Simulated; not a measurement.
Problem. These are the eigenvalues of the occupied orbitals of an atom or ion with whole-number occupations (hartree). Method: Dirac Kohn-Sham, PBE, spin-unpolarised, spherical densities, finite nucleus; Fermi nuclear charge, rms radius of each element as measured or else 0.836 A^(1/3) + 0.57 fm; computed with a radial shooting solver on a logarithmic mesh with Libxc functionals.

orbital  eigenvalue
1s1/2     -5581.917
2s1/2     -1157.090
2p1/2     -1124.629
2p3/2     -886.1428
3s1/2     -365.2589
3p1/2     -350.1443
3p3/2     -293.0686
3d3/2     -269.5927
3d5/2     -258.7668
4s1/2     -155.0156
4p1/2     -147.9940
4p3/2     -130.4820
4d3/2     -119.6288
4d5/2     -116.3630
4f5/2     -102.9563

Which element is it, and in what charge state? The configuration may be excited. Open shells, if any, fill j = l - 1/2 first.

Solution. Z = 102, nobelium, charge +51: No51+ in [Kr] 4d10 4f5. The list shows which subshells hold electrons but not how many an open one holds; the 1s level, -5581.9 hartree, gives Z - s = 105.7 by -(Z - s)^2/2, which with screening and relativity narrows Z to a few neighbours, and the depths of the outer levels then fix element, charge and occupations together.

Cost: the run behind this took 0.12 s on one thread (processor not recorded).
